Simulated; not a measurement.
Results of a calculation; reference values are marked as such.
Species: Pa4+. Configuration: [Rn] 5f1. Code: a radial shooting solver on a logarithmic mesh with Libxc functionals. Model: Dirac Kohn-Sham, OLYP, spin-unpolarised, spherical densities, point nucleus; open shells are shared between the two j in proportion to 2j + 1.

Radial electron density D(r) = 4 pi r^2 rho(r):

| r (bohr) | D(r) (e/bohr) |
|---|---|
| 0.002163 | 56.15 |
| 0.002518 | 66.02 |
| 0.002931 | 76.81 |
| 0.003412 | 88.29 |
| 0.003973 | 100.1 |
| 0.004625 | 111.6 |
| 0.005384 | 122.1 |
| 0.006268 | 130.9 |
| 0.007297 | 137.2 |
| 0.008495 | 140.2 |
| 0.009889 | 139.8 |
| 0.01151 | 136.2 |
| 0.0134 | 130.9 |
| 0.0156 | 125.6 |
| 0.01816 | 123.1 |
| 0.02115 | 125.6 |
| 0.02462 | 134.3 |
| 0.02866 | 148.0 |
| 0.03336 | 163.0 |
| 0.03884 | 173.6 |
| 0.04521 | 175.1 |
| 0.05264 | 166.4 |
| 0.06128 | 152.4 |
| 0.07077 | 142.7 |
| 0.08239 | 143.8 |
| 0.09591 | 156.0 |
| 0.1117 | 168.5 |
| 0.13 | 166.9 |
| 0.1513 | 146.5 |
| 0.1762 | 119.2 |
| 0.2051 | 104.2 |
| 0.2388 | 108.9 |
| 0.2779 | 120.2 |
| 0.3236 | 118.4 |
| 0.3767 | 97.36 |
| 0.4385 | 69.07 |
| 0.5105 | 48.81 |
| 0.5943 | 40.39 |
| 0.6919 | 36.87 |
| 0.8055 | 31.44 |
| 0.9377 | 23.68 |
| 1.092 | 16.78 |
| 1.271 | 12.47 |
| 1.479 | 9.833 |
| 1.722 | 7.415 |
| 2.005 | 4.802 |
| 2.334 | 2.508 |
| 2.717 | 1.040 |
| 3.163 | 0.3438 |
| 3.683 | 0.08724 |
| 4.287 | 0.01564 |
| 4.991 | 0.001872 |
| 5.811 | 0.0001464 |

D(r) has 4 maxima, at r = 0.00898, 0.0428, 0.119, 0.296 bohr, and minima at 0.0183, 0.0754, 0.212 bohr, inside which lie 2.06, 10.92, 30.11 electrons.

The calculation behind this took 0.25 s on one thread (processor not recorded).
